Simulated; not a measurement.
`O[SiH](P)S` + `CO[SiH2]SC` → `CO[SiH2]P` + `CS[SiH](O)S`  (redistribution)

Calculated with an electronic-structure code (gas phase, PBE0-D4/def2-TZVP geometries, no zero-point term in ΔE). CBS: MP2 limit from def2 TZ/QZ plus the TZ coupled-cluster correction, frozen cores. Functionals use def2-TZVPP. B3LYP here is the variant with VWN-RPA as its local correlation; programs differ in this. One conformer a species, not always the lowest.

```
             level  ΔE (kJ/mol)
            PBE-D4          5.5
           PBE0-D4          5.2
           ωB97M-V          5.7
             B3LYP          5.3
     HF/def2-QZVPP          4.4
    MP2/def2-QZVPP          5.5
SCS-MP2/def2-QZVPP          5.3
     MP2/CBS(def2)          5.5
```

(1) What does CCSD(T)/CBS give? (An estimate is asked.)

Largest T1 diagnostic among the species: 0.013.

Answers

(1) Computed: +5.1 kJ/mol. The listed levels differ from it by 0.4, 0.1, 0.6, 0.2, -0.7, 0.4, 0.2, 0.4 kJ/mol.

CCSD(T)/CBS has its own doubt, a few kJ/mol and more with outer-core shells, so smaller differences from it don't rank the levels.

Wall times of runs on species here: PBE0-D4/def2-TZVP vibrational analysis (2 runs), 2.5 to 2.9 min each. They ran on 2 threads of AMD EPYC 7R13 or Arm Neoverse V1, plus one NVIDIA H100 GPU for one of the runs. Shared hosts and GPUs; development build.
